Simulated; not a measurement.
The astatine ion At3+, configuration [Hg] 6p(up 1.25, down 0.75) (fractional occupations, a model configuration).

Calculated with a radial shooting solver on a logarithmic mesh with Libxc functionals: scalar-relativistic Kohn-Sham, BLYP, spin-polarised, spherical densities, finite nucleus; Fermi nuclear charge, rms radius 5.5391 fm.

Energy parts (Ry):
total: -45717.9606
kinetic: 52194.8035
electron-nucleus: -114340.2685
Hartree: 17249.8814
exchange-correlation: -822.3770

Orbitals (lengths in bohr, moments of r in powers of bohr; r(max) is where P^2 peaks; r(90%) holds 90 % of the orbital's charge):
orbital  occ.  eigenvalue (Ry)  r(90%)    r(max)       <r^4>
1s up       1        -7048.246  0.0281  0.009303   2.954e-07
1s down     1        -7048.245  0.0281  0.009303   2.954e-07
2s up       1        -1279.747   0.100   0.05433  0.00004197
2s down     1        -1279.747   0.100   0.05433  0.00004197
2p up       3        -1089.279  0.0961   0.04555  0.00003568
2p down     3        -1089.279  0.0961   0.04555  0.00003568
3s up       1        -313.9211   0.243    0.1533    0.001496
3s down     1        -313.9205   0.243    0.1533    0.001496
3p up       3        -259.8565   0.252    0.1542    0.001698
3p down     3        -259.8559   0.252    0.1542    0.001698
3d up       5        -207.0979   0.237    0.1257    0.001304
3d down     5        -207.0974   0.237    0.1257    0.001304
4s up       1        -75.60955   0.520    0.3434     0.03185
4s down     1        -75.60861   0.520    0.3434     0.03185
4p up       3        -57.89522   0.562    0.3636     0.04310
4p down     3        -57.89422   0.562    0.3636     0.04310
4d up       5        -38.13386   0.603    0.3684     0.05656
4d down     5        -38.13276   0.603    0.3684     0.05655
4f up       7        -16.51336   0.657    0.3274     0.08081
4f down     7        -16.51213   0.657    0.3274     0.08080
5s up       1        -15.90677    1.12    0.7357      0.6876
5s down     1        -15.90412    1.12    0.7357      0.6874
5p up       3        -10.78940    1.28    0.8191       1.181
5p down     3        -10.78668    1.28    0.8192       1.179
5d up       5         -5.09935    1.65    0.9638       3.220
5d down     5         -5.09350    1.65    0.9637       3.196
6s up       1         -3.47874    2.64     1.677       21.03
6s down     1         -3.45362    2.64     1.674       20.97
6p up    1.25         -2.38472    3.25     2.025       47.79
6p down  0.75         -2.35644    3.26     2.023       48.35

The highest occupied level is 6p down at -32.061 eV. The spin density at the nucleus is -3.687 e/bohr^3 (1s -0.298, 2s 0.099, 3s 0.105, 4s 0.054, 5s 0.188, 6s -3.836). Spin moment in Bohr magnetons: 0.5. The density falls to 0.001 e/bohr^3 at r = 3.77 bohr.

Time and hardware: the calculation behind this needed 0.39 s on one thread (processor not recorded).
